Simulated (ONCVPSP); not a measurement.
**Building the ONCV potential for samarium (LDA (Perdew-Wang 92), fully relativistic).**

| Quantity | Value |
| --- | --- |
| Element | samarium (Sm) |
| Generator | ONCVPSP 4.0.1 |
| Type | optimised norm-conserving Vanderbilt (ONCV) |
| Functional | LDA (Perdew-Wang 92) |
| Relativity | fully relativistic |
| Frozen core | [Kr] 4d10 |
| Valence charge | 16 |
| Reference configuration | 4f5 5s2 5p6 5d1 6s2 |
| Partial waves | 5s+6s: rc 2.65 bohr, ncon 4, nbas 7, qcut 5.4 1/bohr, 2 projectors; 5p: rc 1.55 bohr, ncon 4, nbas 8, qcut 5.5 1/bohr, 2 projectors, debl 2.3 Ha; 5d: rc 2.20 bohr, ncon 5, nbas 9, qcut 4.8 1/bohr, 2 projectors, debl 0.8 Ha; 4f: rc 1.20 bohr, ncon 3, nbas 7, qcut 15.8 1/bohr, local |
| Local potential | the f channel |
| Core correction | none |

Open shells are filled in proportion to 2j + 1.

All-electron outer shells of the reference configuration (LDA (PZ), scalar-relativistic, ld1.x):

```json
{"shell": "4d", "level (eV)": "-135.33", "outermost node (bohr)": "0.28", "outermost maximum (bohr)": "0.58"}
{"shell": "5s", "level (eV)": "-46.84", "outermost node (bohr)": "0.68", "outermost maximum (bohr)": "1.25"}
{"shell": "5p", "level (eV)": "-26.08", "outermost node (bohr)": "0.73", "outermost maximum (bohr)": "1.42"}
{"shell": "4f", "level (eV)": "-8.17", "outermost node (bohr)": "–", "outermost maximum (bohr)": "0.61"}
{"shell": "6s", "level (eV)": "-4.14", "outermost node (bohr)": "1.66", "outermost maximum (bohr)": "3.44"}
{"shell": "5d", "level (eV)": "-2.89", "outermost node (bohr)": "0.83", "outermost maximum (bohr)": "2.03"}
```

Problem. Does the generator finish with these settings?

Solution. Yes, a potential is produced.

Problem. Estimate the cutoffs (Ha) at which the residual kinetic energy of the hardest occupied pseudo-wave falls to 1 and 0.1 mHa per electron.

Solution. 96 Ha and 106 Ha.

Problem. What does a ghost test show?

Solution. Ghosts flagged at negative energy: s at -460.1 eV, p3/2 at -178.4 eV, p1/2 at -146.9 eV; GHOST(+) flagged for d5/2 at 8.4 eV, d3/2 at 19.0 eV, s at 80.1 eV. A true bound ghost makes a file unfit for plane-wave use.

Problem. Which valence shell sets the plane-wave cutoff?

Solution. 4f: 96 Ha for 1 mHa per electron, against 27 Ha for 5p.

4 of 4 tests not solved or not reliable. Not counted: 4f6 5s2 5p6 5d0 6s1 (all-electron energy unsafe for a near-neutral lanthanide with less than one 5d electron, printed error -52 meV); 4f6 5s2 5p6 5d0 6s0 (solver warning, printed error -11 meV); 4f6 5s2 5p6 5d0 6s0 6p2 (solver warning, printed error -7.9 meV).

The ONCVPSP run behind this needed 6.5 s on one thread (processor not recorded).
